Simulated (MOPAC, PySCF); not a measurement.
C₂H₉BSi, SMILES `CB(C)[SiH3]`, neutral singlet in the gas phase. 

Cartesian coordinates (Å):
SMILES: CB(C)[SiH3]
```xyz
13

C     -0.7873     1.3715    -0.5586
B     -0.1816     0.0353    -0.0280
C     -1.1114    -1.1214     0.4561
Si     1.8293    -0.2305     0.0784
H     -0.2173     1.8463    -1.3606
H     -1.8436     1.3128    -0.8362
H     -0.7256     2.0706     0.2920
H     -2.0974    -0.7869     0.7920
H     -0.6810    -1.8036     1.1921
H     -1.2881    -1.7276    -0.4480
H      2.2522    -0.1654     1.5104
H      2.6303     0.7806    -0.6693
H      2.2216    -1.5817    -0.4203
```
Charge 0, spin multiplicity 1.

All levels are single points at this geometry (PBE0-D3(BJ)/def2-TZVP); Pople sets use spherical d functions. Orbital energies aren't observables, and empty levels follow the basis.

```
level                            HOMO (eV)  LUMO (eV)  gap (eV)  dipole (D)  vertical IE, Delta-SCF (eV)
-------------------------------  ---------  ---------  --------  ----------  ---------------------------
TPSSh-D3(BJ)/def2-TZVP in PySCF      -7.00      -1.74      5.26        1.36                         9.47
B3LYP/3-21G in PySCF                 -7.34      -1.14      6.20        1.45                            –
BP86/6-31G* in PySCF                 -6.32      -2.06      4.25        1.54                            –
M06-2X/6-31G* in PySCF               -8.60      -0.12      8.48        1.39                            –
SVWN5/6-31G* in PySCF                -6.24      -2.16      4.08        1.58                         9.32
PM3 in MOPAC                        -10.08       0.48     10.55        0.47                            –
```
